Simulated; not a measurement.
Ts0.2+, 116.8 electrons, occupied as [Rn] 5f14 6d10 7s(up 1, down 0.8) 7p5 (fractional occupations, a model configuration). All-electron calculation, scalar-relativistic Kohn-Sham, BLYP, spin-polarised, spherical densities, finite nucleus; open shells are filled with parallel spins first (spin-orbit coupling, left out, can overturn this in heavy ions); Fermi nuclear charge, rms radius 6.13 fm (estimated from 0.836 A^(1/3) + 0.57 fm). Program: a radial shooting solver on a logarithmic mesh with Libxc functionals.

Normalised radial functions P(r) = r R(r), r in bohr:

r            6d up    7s up
0.0004298   0.0000   0.0541
0.0005919   0.0000   0.0630
0.0008086   0.0000   0.0721
0.001114    0.0001   0.0811
0.001521    0.0001   0.0888
0.002095    0.0003   0.0937
0.002885    0.0007   0.0934
0.003941    0.0015   0.0849
0.005428    0.0033   0.0640
0.007475    0.0072   0.0277
0.01021     0.0151  -0.0220
0.01406     0.0315  -0.0798
0.01921     0.0614  -0.1227
0.02646     0.1130  -0.1202
0.03644     0.1862  -0.0425
0.04978     0.2576   0.0886
0.06855     0.2702   0.1784
0.0944      0.1368   0.0873
0.129      -0.1393  -0.1471
0.1776     -0.3648  -0.2254
0.2426     -0.2153   0.0662
0.3341      0.2887   0.3294
0.4601      0.5300   0.0065
0.6286      0.0618  -0.4536
0.8657     -0.7033  -0.2262
1.183      -1.0139   0.4935
1.629      -0.7691   0.8839
2.243      -0.3639   0.6802
3.064      -0.1122   0.3067
4.22       -0.0196   0.0774
5.811      -0.0017   0.0099
7.939      -0.0001   0.0006

6d up: eigenvalue -32.993 eV, 3 radial nodes at r = 0.112, 0.281, 0.645 bohr, <r> = 1.35 bohr, 90 % of the charge inside 1.97 bohr. 7s up: eigenvalue -26.430 eV, 6 radial nodes at r = 0.00898, 0.0406, 0.107, 0.230, 0.462, 0.960 bohr, <r> = 1.87 bohr, 90 % of the charge inside 2.66 bohr.

The run behind this took 0.49 s of wall time on one thread (processor not recorded).
